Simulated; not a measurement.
Computed with an electronic-structure code on PBE0-D4/def2-TZVP structures; ΔE is electronic, products minus reactants. CCSD(T)/CBS adds triple-zeta CCSD(T) − MP2 to the extrapolated MP2 energy (def2 sets, frozen cores). This one scheme is used for every species. Functionals use def2-TZVPP. For Ge outer-core shells are correlated without core-valence functions, which leaves a few kJ/mol of doubt a bond. Scalar relativity is left out up to krypton. One conformer a species, not always the lowest.

`CC#[C][GeH2][NH2]` + `N[SiH2]S` → `N[SiH2][S][GeH2][NH2]` + `C#CC`  (ligand exchange at a Ge–C bond)

`CC#[C][GeH2][NH2]`:

```xyz
12

C     1.029   -2.487   -0.667
C     0.529   -1.245   -0.114
C     0.113   -0.209    0.351
Ge   -0.550    1.435    1.049
N    -1.135    2.598   -0.249
H     0.761   -2.579   -1.723
H     2.117   -2.539   -0.589
H     0.610   -3.346   -0.137
H    -1.747    1.130    1.958
H     0.586    2.134    1.806
H    -1.906    2.233   -0.793
H    -0.406    2.877   -0.892
```

`N[SiH2]S`:

Cartesian coordinates in Å:
```
N -1.410 -0.243 -0.001
Si 0.161 0.399 0.171
S 1.612 -0.769 -0.905
H -2.048 0.149 -0.672
H -1.620 -1.206 0.204
H 0.616 0.405 1.584
H 0.084 1.787 -0.348
H 2.605 -0.522 -0.034
```

`N[SiH2][S][GeH2][NH2]`:

```xyz
13

N    -1.608   -0.519    0.543
Si   -1.120   -0.577   -1.109
S     0.861   -1.318   -1.240
Ge    1.753   -0.114    0.443
N     1.131    1.598    0.590
H    -2.417    0.033    0.786
H    -1.576   -1.364    1.093
H    -1.267    0.819   -1.599
H    -1.906   -1.471   -2.003
H     3.252   -0.062    0.121
H     1.460   -0.830    1.767
H     0.149    1.630    0.834
H     1.287    2.174   -0.225
```

`C#CC`:

```xyz
7

C    -1.533    0.685    0.267
C    -0.451    0.201    0.079
C     0.856   -0.382   -0.149
H    -2.493    1.113    0.434
H     0.766   -1.377   -0.591
H     1.446    0.238   -0.828
H     1.408   -0.477    0.789
```

Q: Is it downhill or uphill in electronic energy at CCSD(T)/CBS, and by how much? (Best estimate.)

A: the program gave: Downhill: ΔE = -10.9 kcal/mol.

Q: What do these levels give: r2SCAN, MP2/def2-TZVPP, SCS-MP2/def2-TZVPP, CCSD(T)/def2-TZVPP, MP2/def2-QZVPP, HF/CBS(def2)? (Best estimate.)

A: Computed: r2SCAN -11.3, MP2/def2-TZVPP -10.5, SCS-MP2/def2-TZVPP -9.4, CCSD(T)/def2-TZVPP -9.9, MP2/def2-QZVPP -11.0, HF/CBS(def2) -7.4 kcal/mol.

Largest T1 diagnostic among the species: 0.011.

The D4 term adds −3.1 kcal/mol with B3LYP and −1.7 kcal/mol with PBE0; it sums over pairs of atoms, weighted by their polarisabilities, and B3LYP, whose exchange is more repulsive, gets the larger term. In def2-TZVPP, CCSD(T) changes the Hartree–Fock value by −2.2 kcal/mol (the triples alone add −0.6 kcal/mol) and MP2 changes it by −2.9 kcal/mol.

B3LYP here is the variant with VWN-RPA as its local correlation; programs differ in this.

Wall-clock times of runs on species here (7 to 13 atoms): PBE0-D4/def2-TZVPP single point (4 runs), 0.75 to 2.8 s each on 2 to 4 threads, plus one NVIDIA H100 GPU for one of the runs; MP2/def2-QZVPP single point (3 runs), 5.5 to 19 s each on 2 to 4 threads, plus one NVIDIA H100 GPU for one of the runs; CCSD(T)/def2-TZVPP single point (4 runs), 7 to 77 s each on 2 to 4 threads, plus one NVIDIA H100 GPU for one of the runs; PBE0-D4/def2-TZVP relaxation (4 runs), 4.9 to 58 s each on 2 to 4 threads, plus one NVIDIA H100 GPU for one of the runs; PBE0-D4/def2-TZVP vibrational analysis (2 runs), 21 to 75 s each on 2 to 4 threads. They ran on various AMD EPYC, Arm Neoverse and Intel Xeon processors. The hosts and some GPUs were shared, so the times are rough. The program was a development build.
